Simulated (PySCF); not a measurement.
GaH₅O, neutral, multiplicity 1. Atoms are numbered in the order given.

```xyz
7

Ga    -0.5114    -0.0061     0.0000
H     -0.5732    -0.8161     1.3560
H     -0.5732    -0.8161    -1.3560
H     -0.8566     1.5261     0.0000
O      1.7164     0.1214     0.0000
H      2.0628    -0.3374     0.7752
H      2.0628    -0.3374    -0.7752
```
Charge 0, spin multiplicity 1.

Coordinates come from a B3LYP-D3(BJ)/def2-TZVP optimisation.

Method: HF/def2-TZVPD in PySCF.

Symmetry labels are those of the subgroup Cs that the program uses (full group Cs).

Computed valence orbital energies around the gap with their symmetry:
| orbital | symmetry | energy (eV) |
|---|---|---|
| HOMO−7 | A" | -31.54 |
| HOMO−6 | A' | -31.54 |
| HOMO−5 | A" | -21.51 |
| HOMO−4 | A' | -18.53 |
| HOMO−3 | A' | -16.68 |
| HOMO−2 | A' | -14.46 |
| HOMO−1 | A" | -10.96 |
| HOMO | A' | -10.87 |
| LUMO | A' | 1.07 |
| LUMO+1 | A' | 1.94 |
| LUMO+2 | A" | 2.55 |
| LUMO+3 | A' | 2.71 |
